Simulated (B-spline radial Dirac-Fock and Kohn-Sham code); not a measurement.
Lℓ (L3-M1) energies across the elements Ir to Pu

Method: Dirac-Fock ΔSCF + Breit + QED. Computed with a radial atomic solver. Free neutral atoms. The model has no electron correlation.

| Z | element | energy (eV) | wavelength (Å) |
| --- | --- | --- | --- |
| 77 | Ir | 8035.9 | 1.5429 |
| 78 | Pt | 8259.5 | 1.5011 |
| 79 | Au | 8485.5 | 1.4611 |
| 80 | Hg | 8713.7 | 1.4229 |
| 81 | Tl | 8944.2 | 1.3862 |
| 82 | Pb | 9176.8 | 1.3511 |
| 83 | Bi | 9411.6 | 1.3174 |
| 84 | Po | 9648.5 | 1.2850 |
| 85 | At | 9887.3 | 1.2540 |
| 86 | Rn | 10128.1 | 1.2242 |
| 87 | Fr | 10370.7 | 1.1955 |
| 88 | Ra | 10615.0 | 1.1680 |
| 89 | Ac | 10860.9 | 1.1416 |
| 90 | Th | 11108.6 | 1.1161 |
| 91 | Pa | 11358.3 | 1.0916 |
| 92 | U | 11609.5 | 1.0680 |
| 93 | Np | 11861.3 | 1.0453 |
| 94 | Pu | 12115.4 | 1.0234 |

Question: How well does Moseley's law, √E linear in Z, describe these energies?

Answer: A straight-line fit gives √(E/eV) = 1.2021·(Z − 2.34). The slope squared is 0.1062 Ry, against 0.1389 Ry for a hydrogen-like ion. The residuals, fit less computed, are Ir +19.5, Pt +13.1, Au +7.2, Hg +2.0, Tl -2.5, Pb -6.4, Bi -9.5, Po -11.8, At -13.2, Rn -13.7, Fr -13.0, Ra -11.2, Ac -8.0, Th -3.8, Pa +1.2, U +7.8, Np +16.5, Pu +25.9 eV.
